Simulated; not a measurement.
Job for Ga(F)3(NH3) (F3GaH3N), SMILES N.[F][Ga]([F])[F] (of its parts, which are bonded in the computed structure), neutral, multiplicity 1, r2SCAN-D4/def2-SVP.

Input:
```yaml
crystal:
  periodic: [false, false, false]
  atoms:
    - {symbol: Ga, position_ang: [-0.00000000, 0.00000000, 0.22412594]}
    - {symbol: F, position_ang: [1.65649993, 0.44465899, 0.47958645]}
    - {symbol: F, position_ang: [-0.44316398, -1.65690051, 0.47958645]}
    - {symbol: F, position_ang: [-1.21333594, 1.21224152, 0.47958644]}
    - {symbol: N, position_ang: [0.00000000, -0.00000001, -1.88440859]}
    - {symbol: H, position_ang: [-0.79942127, 0.52759515, -2.23529268]}
    - {symbol: H, position_ang: [-0.05720017, -0.95611671, -2.23529267]}
    - {symbol: H, position_ang: [0.85662145, 0.42852155, -2.23529267]}
basis:
  gaussian:
    orbitals: def2-SVP
hamiltonian:
  xc: r2scan
  dispersion: d4
relax: {f_tol: 0.002, max_steps: 200}
```

Program output:

```
WARN dft: RAYON_NUM_THREADS=1 ignored (pool sized by the plan → 1); use --threads N
Functional definition: r2SCAN
integrals: 0.05 GiB planned
1145 factors; their error is unknown
mean field: 0.29 GiB planned
mean field evaluation 1: about -62044.0248 eV, gradient 7.7e1 eV
mean field evaluation 2: about -62025.2734 eV, gradient 1.3e2 eV
mean field evaluation 4: about -62053.5336 eV, gradient 4.8e0 eV
mean field evaluation 8: about -62053.5781 eV, gradient 3.2e-2 eV
mean field evaluation 16: about -62053.5144 eV, gradient 4.3e-5 eV
mean field -62053.51442711 eV, -2280.4245938135 hartree, gradient 4.3e-5 eV, S^2 0.000000; 0 other end points of the search recorded, 0 dependent functions left out
the calculation of the forces begins
reference -62053.51443992 eV, -2280.4245942843 hartree; 34, 34 occupied and 69, 69 virtual orbitals, 1145 factors
relax step   1: F+E_penalty+E_count = -62053.54673603 eV  Δ(F+E_penalty+E_count) = +0.000e0 eV  max|allowed force component| = 7.974e-1 eV/Å  Δτ_max = 0.0000 Å  (25 SCF iters, accepted)
these checks for a lower state are left out or cut short: starts, cluster_reference, orbital_swaps, neighbouring_geometries, increment
integrals: 0.05 GiB planned
1145 factors; their error is unknown
mean field: 0.29 GiB planned
mean field -62053.54044092 eV, -2280.4255498033 hartree, gradient 1.1e-5 eV, S^2 0.000000; 0 other end points of the search recorded, 0 dependent functions left out
the calculation of the forces begins
reference -62053.54045377 eV, -2280.4255502757 hartree; 34, 34 occupied and 69, 69 virtual orbitals, 1145 factors
relax step   2: F+E_penalty+E_count = -62053.57267805 eV  Δ(F+E_penalty+E_count) = -2.594e-2 eV  max|allowed force component| = 3.130e-1 eV/Å  Δτ_max = 0.0361 Å  (28 SCF iters, accepted)
these checks for a lower state are left out or cut short: starts, cluster_reference, orbital_swaps, neighbouring_geometries, increment
integrals: 0.05 GiB planned
1145 factors; their error is unknown
mean field: 0.29 GiB planned
mean field -62053.54949131 eV, -2280.4258823990 hartree, gradient 1.1e-5 eV, S^2 0.000000; 0 other end points of the search recorded, 0 dependent functions left out
the calculation of the forces begins
reference -62053.54950413 eV, -2280.4258828704 hartree; 34, 34 occupied and 69, 69 virtual orbitals, 1145 factors
relax step   3: F+E_penalty+E_count = -62053.58181681 eV  Δ(F+E_penalty+E_count) = -9.139e-3 eV  max|allowed force component| = 1.016e-1 eV/Å  Δτ_max = 0.0403 Å  (27 SCF iters, accepted)
these checks for a lower state are left out or cut short: starts, cluster_reference, orbital_swaps, neighbouring_geometries, increment
integrals: 0.05 GiB planned
1145 factors; their error is unknown
mean field: 0.29 GiB planned
mean field evaluation 32: about -62053.6144 eV, gradient 1.7e-3 eV
mean field -62053.55049916 eV, -2280.4259194368 hartree, gradient 1.1e-5 eV, S^2 0.000000; 0 other end points of the search recorded, 0 dependent functions left out
the calculation of the forces begins
reference -62053.55051200 eV, -2280.4259199089 hartree; 34, 34 occupied and 69, 69 virtual orbitals, 1145 factors
relax step   4: F+E_penalty+E_count = -62053.58279738 eV  Δ(F+E_penalty+E_count) = -9.806e-4 eV  max|allowed force component| = 2.024e-2 eV/Å  Δτ_max = 0.0144 Å  (28 SCF iters, accepted)
these checks for a lower state are left out or cut short: starts, cluster_reference, orbital_swaps, neighbouring_geometries, increment
integrals: 0.05 GiB planned
1145 factors; their error is unknown
mean field: 0.29 GiB planned
mean field -62053.55103043 eV, -2280.4259389609 hartree, gradient 1.0e-5 eV, S^2 0.000000; 0 other end points of the search recorded, 0 dependent functions left out
the calculation of the forces begins
reference -62053.55104330 eV, -2280.4259394337 hartree; 34, 34 occupied and 69, 69 virtual orbitals, 1145 factors
relax step   5: F+E_penalty+E_count = -62053.58331943 eV  Δ(F+E_penalty+E_count) = -5.220e-4 eV  max|allowed force component| = 1.550e-2 eV/Å  Δτ_max = 0.0252 Å  (28 SCF iters, accepted)
these checks for a lower state are left out or cut short: starts, cluster_reference, orbital_swaps, neighbouring_geometries, increment
integrals: 0.05 GiB planned
1145 factors; their error is unknown
mean field: 0.29 GiB planned
mean field -62053.55139641 eV, -2280.4259524102 hartree, gradient 1.1e-5 eV, S^2 0.000000; 0 other end points of the search recorded, 0 dependent functions left out
the calculation of the forces begins
reference -62053.55140929 eV, -2280.4259528837 hartree; 34, 34 occupied and 69, 69 virtual orbitals, 1145 factors
relax step   6: F+E_penalty+E_count = -62053.58368452 eV  Δ(F+E_penalty+E_count) = -3.651e-4 eV  max|allowed force component| = 4.239e-2 eV/Å  Δτ_max = 0.0401 Å  (28 SCF iters, accepted)
these checks for a lower state are left out or cut short: starts, cluster_reference, orbital_swaps, neighbouring_geometries, increment
integrals: 0.05 GiB planned
1145 factors; their error is unknown
mean field: 0.29 GiB planned
mean field -62053.54999974 eV, -2280.4259010836 hartree, gradient 1.0e-5 eV, S^2 0.000000; 0 other end points of the search recorded, 0 dependent functions left out
the calculation of the forces begins
reference -62053.55001262 eV, -2280.4259015569 hartree; 34, 34 occupied and 69, 69 virtual orbitals, 1145 factors
relax step   7: F+E_penalty+E_count = -62053.58230469 eV  Δ(F+E_penalty+E_count) = +1.380e-3 eV  max|allowed force component| = 2.652e-1 eV/Å  Δτ_max = 0.0082 Å  (30 SCF iters, rejected (line search))
these checks for a lower state are left out or cut short: starts, cluster_reference, orbital_swaps, neighbouring_geometries, increment
integrals: 0.05 GiB planned
1145 factors; their error is unknown
mean field: 0.29 GiB planned
mean field evaluation 64: about -62053.5515 eV, gradient 1.1e-5 eV
mean field -62053.55149556 eV, -2280.4259560539 hartree, gradient 1.1e-5 eV, S^2 0.000000; 0 other end points of the search recorded, 0 dependent functions left out
the calculation of the forces begins
reference -62053.55150844 eV, -2280.4259565274 hartree; 34, 34 occupied and 69, 69 virtual orbitals, 1145 factors
relax step   8: F+E_penalty+E_count = -62053.58379272 eV  Δ(F+E_penalty+E_count) = -1.082e-4 eV  max|allowed force component| = 4.048e-3 eV/Å  Δτ_max = 0.0039 Å  (30 SCF iters, accepted)
these checks for a lower state are left out or cut short: starts, cluster_reference, orbital_swaps, neighbouring_geometries, increment
integrals: 0.05 GiB planned
1145 factors; their error is unknown
mean field: 0.29 GiB planned
mean field -62053.55150638 eV, -2280.4259564516 hartree, gradient 1.1e-5 eV, S^2 0.000000; 0 other end points of the search recorded, 0 dependent functions left out
the calculation of the forces begins
reference -62053.55151926 eV, -2280.4259569251 hartree; 34, 34 occupied and 69, 69 virtual orbitals, 1145 factors
relax step   9: F+E_penalty+E_count = -62053.58380419 eV  Δ(F+E_penalty+E_count) = -1.147e-5 eV  max|allowed force component| = 2.873e-3 eV/Å  Δτ_max = 0.0066 Å  (28 SCF iters, accepted)
these checks for a lower state are left out or cut short: starts, cluster_reference, orbital_swaps, neighbouring_geometries, increment
integrals: 0.05 GiB planned
1145 factors; their error is unknown
mean field: 0.29 GiB planned
mean field -62053.55150691 eV, -2280.4259564711 hartree, gradient 2.1e-5 eV, S^2 0.000000; 0 other end points of the search recorded, 0 dependent functions left out
the calculation of the forces begins
reference -62053.55151980 eV, -2280.4259569446 hartree; 34, 34 occupied and 69, 69 virtual orbitals, 1145 factors
relax step  10: F+E_penalty+E_count = -62053.58380468 eV  Δ(F+E_penalty+E_count) = -4.890e-7 eV  max|allowed force component| = 1.266e-3 eV/Å  Δτ_max = 0.0019 Å  (21 SCF iters, accepted)
integrals: 0.05 GiB planned
1145 factors; their error is unknown
mean field: 0.29 GiB planned
mean field evaluation 96: about -62053.5515 eV, gradient 4.2e-5 eV
mean field -62053.55150691 eV, -2280.4259564711 hartree, gradient 2.1e-5 eV, S^2 0.000000; 1 other end points of the search recorded, 0 dependent functions left out
the calculation of the forces begins
reference -62053.55151980 eV, -2280.4259569446 hartree; 34, 34 occupied and 69, 69 virtual orbitals, 1145 factors
Total energy: -62053.58381756 eV, -2280.4271438656 hartree
Atom 0 at    -0.000098    -0.000016     0.180388 Å, force    -0.000015     0.000003     0.001215 eV/Å
Atom 1 at     1.646604     0.527371     0.483478 Å, force     0.000161     0.000026    -0.000554 eV/Å
Atom 2 at    -0.366516    -1.689801     0.483678 Å, force    -0.000057    -0.000141    -0.000548 eV/Å
Atom 3 at    -1.280045     1.162452     0.483730 Å, force    -0.000094     0.000111    -0.000546 eV/Å
Atom 4 at    -0.000039    -0.000011    -1.872476 Å, force    -0.000004     0.000003     0.001266 eV/Å
Atom 5 at    -0.709248     0.644918    -2.228845 Å, force    -0.000275     0.000194    -0.000281 eV/Å
Atom 6 at    -0.203838    -0.936712    -2.228801 Å, force    -0.000030    -0.000338    -0.000278 eV/Å
Atom 7 at     0.913181     0.291798    -2.228553 Å, force     0.000313     0.000142    -0.000274 eV/Å
Dipole moment:    -0.000105    -0.000024    -1.357534 e Å
```

Self-consistency was reached.
